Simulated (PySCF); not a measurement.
ECD: SMILES [SiH3][C@@H]1CC[Si@@H]1[SiH2]Cl, C₃H₁₁ClSi₃

Molfile (atoms numbered from 1):
```
C3H11ClSi3
     RDKit          3D

 18 18  0  0  0  0  0  0  0  0999 V2000
   -0.8559    1.8558   -0.8064 Si  0  0  0  0  0  4  0  0  0  0  0  0
   -0.5891   -0.0056   -1.0631 C   0  0  2  0  0  0  0  0  0  0  0  0
   -1.6227   -0.8979   -0.3371 C   0  0  0  0  0  0  0  0  0  0  0  0
   -0.7419   -1.4951    0.7698 C   0  0  0  0  0  0  0  0  0  0  0  0
    0.8421   -0.8759   -0.1086 Si  0  0  2  0  0  4  0  0  0  0  0  0
    2.3664    0.3131    1.1504 Si  0  0  0  0  0  4  0  0  0  0  0  0
    4.0158    0.6571    0.0255 Cl  0  0  0  0  0  0  0  0  0  0  0  0
   -1.0195    2.1357    0.6244 H   0  0  0  0  0  0  0  0  0  0  0  0
    0.3052    2.5835   -1.3252 H   0  0  0  0  0  0  0  0  0  0  0  0
   -2.0659    2.2882   -1.5142 H   0  0  0  0  0  0  0  0  0  0  0  0
   -0.5785   -0.1977   -2.1378 H   0  0  0  0  0  0  0  0  0  0  0  0
   -1.9923   -1.6791   -1.0008 H   0  0  0  0  0  0  0  0  0  0  0  0
   -2.4857   -0.3521    0.0458 H   0  0  0  0  0  0  0  0  0  0  0  0
   -0.8777   -2.5641    0.9104 H   0  0  0  0  0  0  0  0  0  0  0  0
   -0.9251   -1.0158    1.7297 H   0  0  0  0  0  0  0  0  0  0  0  0
    1.4378   -1.9526   -0.9296 H   0  0  0  0  0  0  0  0  0  0  0  0
    2.8458   -0.4181    2.3270 H   0  0  0  0  0  0  0  0  0  0  0  0
    1.9323    1.6269    1.6279 H   0  0  0  0  0  0  0  0  0  0  0  0
  1  2  1  0
  2  3  1  0
  3  4  1  0
  4  5  1  0
  5  6  1  0
  6  7  1  0
  5  2  1  0
  1  8  1  0
  1  9  1  0
  1 10  1  0
  2 11  1  6
  3 12  1  0
  3 13  1  0
  4 14  1  0
  4 15  1  0
  5 16  1  6
  6 17  1  0
  6 18  1  0
M  END
```

Computed with TDDFT PBE0/def2-SVPD circular dichroism and optical rotation, one conformer, gas phase in PySCF 2.14.0. Geometry: GFN2-xTB.

The molecule is flexible and this is one conformer; a measurement averages over conformers.

Problem. What are the CIP labels of the stereocentres?

Solution. C2 S, Si5 S.

Problem. Which excitations and rotatory strengths does the calculation give?

Solution. Rotatory strengths R in 10⁻⁴⁰ esu² cm², velocity form and length form (origin at the centre of mass); f in length form.
```
state  E (eV)  λ (nm)      f  R (velocity)  R (length)                                    main
    1    5.65     219  0.018          -8.9        -5.3                          HOMO→LUMO 0.93
    2    5.94     209  0.043         -35.0       -33.3                        HOMO−1→LUMO 0.86
    3    6.08     204  0.009         +19.1       +16.8                        HOMO→LUMO+1 0.83
    4    6.28     198  0.026         +33.1       +29.2    HOMO−1→LUMO+1 0.79, HOMO−2→LUMO 0.16
    5    6.47     192  0.047         +38.8       +38.8    HOMO−2→LUMO 0.74, HOMO−1→LUMO+1 0.12
    6    6.71     185  0.004          +7.1        +6.7                        HOMO−3→LUMO 0.92
    7    6.85     181  0.005         +10.1       +10.1                      HOMO−2→LUMO+1 0.91
    8    7.07     175  0.020          +2.0        +1.7                        HOMO−4→LUMO 0.84
    9    7.16     173  0.029         -22.4       -23.4                        HOMO→LUMO+2 0.87
   10    7.20     172  0.090          -7.8        -7.8    HOMO→LUMO+3 0.62, HOMO−3→LUMO+1 0.11
   11    7.29     170  0.009         -19.5       -18.1  HOMO−1→LUMO+2 0.57, HOMO−1→LUMO+3 0.26
   12    7.33     169  0.057         -68.5       -66.9    HOMO−3→LUMO+1 0.74, HOMO→LUMO+3 0.10
```

Among the states computed, the strongest CD band (largest |R|) is state 12. The largest dissymmetry factor in size, g = 4R/(D+G), with D and G the electric and magnetic dipole strengths, is -0.022 for state 11 (velocity form, f = 0.010), among bands with |R| over 0.5. The mirror image has the same energies and oscillator strengths and all R with the opposite sign.

The PySCF run behind this (18 atoms in its input) took 2.1 min of wall time on one thread of Arm Neoverse V2, with a peak memory of 1.1 GiB. The host was shared with other jobs, which can slow a run.
